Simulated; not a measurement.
Species: a nucleus of charge 93.2 with 92 electrons. Configuration: [Rn] 5f4 6d1 7s1. Calculated with a radial shooting solver on a logarithmic mesh with Libxc functionals: scalar-relativistic Kohn-Sham, PBE, spin-polarised, spherical densities, finite nucleus; open shells are filled with parallel spins first (spin-orbit coupling, left out, can overturn this in heavy ions); Fermi nuclear charge, rms radius 5.7436 fm.

Radial electron density D(r) = 4 pi r^2 rho(r):

r (bohr),D(r) (e/bohr),spin D(r)
0.00119,29.41,0.000749
0.001625,42.84,0.00107
0.002238,60.99,0.00146
0.003058,82.49,0.00186
0.004211,106.0,0.00214
0.005753,125.4,0.00207
0.007922,135.0,0.00139
0.01082,130.8,0.000119
0.0149,120.2,-0.00111
0.02036,123.1,-0.000819
0.02804,152.7,0.00181
0.03831,182.2,0.00477
0.05276,170.2,0.00827
0.07207,145.5,0.0303
0.09926,168.1,0.120
0.1356,166.4,0.347
0.1867,113.1,0.725
0.2551,123.2,0.810
0.3513,108.4,0.219
0.48,53.13,0.144
0.661,40.34,1.70
0.903,26.91,3.34
1.244,14.24,3.17
1.699,8.481,1.93
2.34,3.412,1.17
3.196,1.135,0.799
4.401,0.3399,0.324
6.013,0.05599,0.0558
8.281,0.002675,0.00268

D(r) has 4 maxima, at r = 0.00838, 0.0415, 0.116, 0.285 bohr, and minima at 0.0169, 0.0732, 0.206 bohr, inside which lie 1.84, 10.81, 30.22 electrons.

Time and hardware: the calculation behind this took 0.47 s of wall time on one thread (processor not recorded).
